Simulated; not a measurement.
Values are calculated unless marked as measured or tabulated.
Species: Po2+. Configuration: [Xe] 4f14 5d10 6s1.5 6p2 6d0.5 (fractional occupations, a model configuration).

Level of theory: Dirac Kohn-Sham, OLYP, spin-unpolarised, spherical densities, finite nucleus; open shells are shared between the two j in proportion to 2j + 1; Fermi nuclear charge, rms radius 5.5628 fm (a radial shooting solver on a logarithmic mesh with Libxc functionals).

Energy parts (hartree):
part                       energy
total                 -22246.5212
kinetic                26101.8320
electron-nucleus      -56405.4489
Hartree                 8471.2453
exchange-correlation    -414.1496

Orbitals (lengths in bohr, moments of r in powers of bohr; r(max) is where P^2 peaks):
orbital      occ.  eigenvalue (hartree)    r(max)      <r^2>   <1/r>  small-component weight
1s1/2           2             -3419.464  0.009481  0.0003358   105.1                1.03e-01
2s1/2           2             -617.5721   0.05549   0.005020   26.11                2.39e-02
2p1/2           2             -594.0010   0.04041   0.003517   26.08                2.40e-02
2p3/2           4             -503.7629   0.04836   0.004694   20.52                2.10e-02
3s1/2           2             -150.5094    0.1562    0.03249   9.569                8.09e-03
3p1/2           2             -139.7750    0.1452    0.02943   9.484                8.04e-03
3p3/2           4             -119.4942    0.1612    0.03572   8.027                7.15e-03
3d3/2           4             -101.8639    0.1249    0.02713   7.930                7.04e-03
3d5/2           6             -97.57500    0.1292    0.02883   7.611                6.81e-03
4s1/2           2             -35.60288    0.3501     0.1546   4.076                2.82e-03
4p1/2           2             -30.90069    0.3471     0.1561   3.968                2.72e-03
4p3/2           4             -25.86224    0.3793     0.1865   3.464                2.38e-03
4d3/2           4             -18.20082    0.3694     0.1918   3.272                2.18e-03
4d5/2           6             -17.25907    0.3791     0.2021   3.160                2.09e-03
4f5/2           6              -7.28132    0.3319     0.2153   2.841                1.74e-03
5s1/2           2              -7.07546    0.7537     0.7338   1.721                7.92e-04
4f7/2           8              -7.06048    0.3363     0.2214   2.798                1.70e-03
5p1/2           2              -5.41564    0.7863     0.8290   1.602                7.04e-04
5p3/2           4              -4.41364    0.8615      1.005   1.417                5.94e-04
5d3/2           4              -2.06256    0.9793      1.490   1.154                4.09e-04
5d5/2           6              -1.93319     1.008      1.590   1.113                3.86e-04
6s1/2         1.5              -1.30274     1.746      4.239  0.6669                1.53e-04
6p1/2    0.666667              -0.91079     1.982      5.718  0.5693                1.12e-04
6p3/2     1.33333              -0.78437     2.201      7.047  0.5065                9.14e-05
7s1/2           0              -0.41413     4.247      23.46  0.2757                3.16e-05
6d3/2         0.2              -0.37655     3.243      16.89  0.3251                3.85e-05
6d5/2         0.3              -0.36745     3.351      17.82  0.3160                3.68e-05
5f5/2           0              -0.21789     4.117      27.48  0.2717                2.27e-05
5f7/2           0              -0.21700     4.178      27.96  0.2676                2.18e-05

The highest occupied level is 6d5/2 at -9.999 eV. The configuration is held as typed, so some empty levels lie below it. The electron density at the nucleus is 3.218e+06 e/bohr^3.

The calculation behind this needed 0.23 s (wall time) on one thread (processor not recorded).
